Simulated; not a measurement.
2 `BS` → `[BH2-]1[SH+][BH2-][SH+]1` at 700 K and 1 bar (dimerisation).

Computed with an electronic-structure code on PBE0-D4/def2-TZVP structures; ΔE is electronic, products minus reactants. CBS: MP2 limit from def2 TZ/QZ plus the TZ coupled-cluster correction, frozen cores. This one scheme is used for every species.

```csv
species,CCSD(T)/CBS energy (Eh),H − E (kJ/mol),S (J/(mol·K))
`BS`,-424.38198,115.9,297.3
`[BH2-]1[SH+][BH2-][SH+]1`,-848.78991,244.2,416.3
```

H − E and S are ideal-gas, rigid-rotor, harmonic terms from PBE0-D4/def2-TZVP. 1 Eh = 2625.50 kJ/mol, R = 8.31446 J/(mol·K).

**Question.** By hand: ΔE, ΔH, ΔS and ΔG.

**Answer.** ΔE = (-848.78991) − 2 × (-424.38198) = -0.02595 Eh = -68.1 kJ/mol. Δ(H − E) = 244.2 − 2 × 115.9 = 12.4, so ΔH = -55.7 kJ/mol. ΔS = 416.3 − 2 × 297.3 = -178.3 J/(mol·K). ΔG = -55.7 − 700 × (-178.3)/1000 = 69.1 kJ/mol.

**Question.** By hand: the equilibrium constant, and the temperature at which ΔG would vanish if ΔH and ΔS stayed fixed.

**Answer.** log₁₀ K = −ΔG/(RT ln 10) = -5.2. ΔG = 0 at ΔH/ΔS = 312 K.

The number of gas molecules changes by -1, which sets the sign of ΔS. A doubt of 5 kJ/mol in ΔE shifts log₁₀ K by 0.4 here. These are equilibria of isolated gas molecules and say nothing of rates. Largest T1 diagnostic: 0.015 (customary marks: 0.02 for closed shells, 0.045 for open ones).

Wall-clock times of runs on species here (5 to 10 atoms): PBE0-D4/def2-TZVP relaxation (2 runs), 4.1 to 19 s each; PBE0-D4/def2-TZVP vibrational analysis (2 runs), 8 s to 2.2 min each. They ran on 2 threads of AMD EPYC 7R13 (where recorded). Some hosts were shared, and the program was a development build.
